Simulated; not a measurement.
Values are calculated unless marked as measured or tabulated.
Numerical settings for the thorium ion Th+, [Rn] 6d1 7s2. Code: a radial shooting solver on a logarithmic mesh with Libxc functionals. Model: non-relativistic Kohn-Sham, PBE, spin-polarised, spherical densities, point nucleus; open shells are filled with parallel spins first (spin-orbit coupling, left out, can overturn this in heavy ions); relativity is left out, which matters for an element this heavy. The defaults (mesh step 0.008 in ln r, mesh end at 40 bohr or more with all orbitals vanishing there, Anderson mixing 0.5 over 9 steps, residual threshold near 1e-9 with the energy settled to 1e-9 hartree or 1e-11 of itself, here a cap of 71 iterations) give E = -24363.289 hartree and 7s at -8.811 eV in 14 iterations. Run on one thread of a shared host, so times are rough (Arm Neoverse N1): 0.36 s of CPU time, 0.36 s wall, 14 iterations on 2686 mesh points. Changes against that run (0 stands for a change within the tolerance of the run):

setting	iterations	converged	E (mhartree)	e(7s) (meV)	CPU (s)
mesh step in ln r 0.005	14	yes	0	0	0.56
mesh step in ln r 0.2	4	no	diverged	-	0.02
mesh step in ln r 0.02	14	yes	+0.003	0	0.16
mesh end (bohr) 8	14	yes	+12.6	+378	0.33
mesh end (bohr) 2	13	level above zero	+4e+04	+2.92e+05	0.26
residual threshold 0.01	8	yes	0	+0.827	0.25
residual threshold 1e-05	10	yes	0	-0.00859	0.29
mixing 0.05	18	yes	0	0	0.45
linear mixing, mixing 0.5	30	yes	0	0	0.59
linear mixing, mixing 1	71	no	+0.0109	-5.69	1.7
mixing history 3	16	yes	0	0	0.38
iteration cap 2	2	no	+265	-2.55e+03	0.08

Settled on a wrong energy, with an occupied level pushed above zero by the early mesh end: mesh end (bohr) 2 (+40 hartree). Apart from these: settings that end as converged yet miss the energy by more than 1 mhartree: mesh end (bohr) 8 (+0.0126 hartree). A mesh that ends early acts as a hard wall.
